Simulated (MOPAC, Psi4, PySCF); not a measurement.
Intermolecular potential of CH3Cl ··· C3H6 (SMILES CCl and C1CC1). Monomers: optimised at B3LYP-D3(BJ) (def2-TZVP), held rigid. Orientation: lowest of the rigid-body minima from ten starts at GFN2-xTB. The monomers approach along the line of their centres of mass (distance R); nothing else relaxes. The table gives interaction energies.

| R / Å | A | B | C |
|---|---|---|---|
| 3.40 | 0.83 | 6.97 | -3.85 |
| 3.61 | -0.74 | 3.17 | -4.62 |
| 3.74 | -1.03 | 1.82 | -4.49 |
| 3.98 | -0.97 | 0.46 | -3.75 |
| 4.18 | -0.77 | -0.03 | -3.00 |
| 4.35 | -0.60 | -0.22 | -2.40 |
| 4.65 | -0.40 | -0.32 | -1.54 |
| 5.00 | -0.25 | -0.30 | -0.87 |
| 5.52 | -0.14 | -0.21 | -0.36 |
| 6.21 | -0.08 | -0.12 | -0.13 |
| 7.17 | -0.04 | -0.06 | -0.06 |
| 8.46 | -0.02 | -0.03 | -0.03 |

Energies in kcal/mol.

Task: Assign the columns to these levels of theory: HF/aug-cc-pVDZ, counterpoise-corrected run with Psi4; PM6, restricted, heats of formation run with MOPAC; restricted LDA (SVWN5)/6-31G*, spherical d, no counterpoise correction in PySCF 2.14.0.

Result: A is PM6; B is HF/aug-cc-pVDZ; C is RKS-LDA (SVWN5)/6-31G*.
